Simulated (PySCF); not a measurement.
**One change at a time: excitation energies**

Theory: TDDFT wB97X-D/def2-SVPD, vertical, gas phase, core orbitals frozen in the response (PySCF 2.14.0, density-fitted response routines). Geometries: GFN2-xTB; one conformer of each isolated species. Triplets are in the Tamm–Dancoff approximation.

Parent: `C[SiH](/N=C\C)C`, with lowest singlet excitation energy 4.28 eV, LUMO energy 1.47 eV, S1–T1 gap 0.51 eV, mean static polarisability 84.4 au, HOMO–LUMO gap 10.00 eV. Its spectrum: 4.28 eV (f 0.001); 6.77 eV (f 0.014); 7.40 eV (f 0.011); 7.44 eV (f 0.151); 7.55 eV (f 0.394).

Question: Order the derivatives by their lowest singlet excitation, lowest first, with the shift from the parent.
A. H on Si replaced by Cl: `C/C=N\[Si](C)(C)Cl`
B. ring closed by a new C-C bond: `CC1=N[Si@@H](C)C1`
C. terminal C group replaced by H: `C=N[SiH](C)C`

Answer: C (shift -0.22 eV), A (shift +0.07 eV), B (shift +0.32 eV).

```tsv
change	SMILES	Δ S1 (eV)	Δ LUMO (eV)	Δ S1−T1 (eV)	Δ α (au)	Δ gap (eV)
ring closed by a new C-C bond	CC1=N[Si@@H](C)C1	+0.32	+0.28	+0.06	-6.7	+0.27
terminal C group replaced by H	C=N[SiH](C)C	-0.22	-0.30	+0.05	-12.5	-0.11
H on Si replaced by Cl	C/C=N\[Si](C)(C)Cl	+0.07	-0.28	-0.01	+10.8	+0.07
```

S1 falls most with terminal C group replaced by H (-0.22 eV), and it rises most with ring closed by a new C-C bond (+0.32 eV). S1 is simply the lowest singlet of each species and needn't be the same kind of state throughout.

Cost: 4 timed runs behind this (TDDFT wB97X-D/def2-SVPD; inputs of 14 to 17 atoms) needed 31 to 62 s of wall time each, on one thread of Arm Neoverse V1. The hosts were shared, so the times are rough.
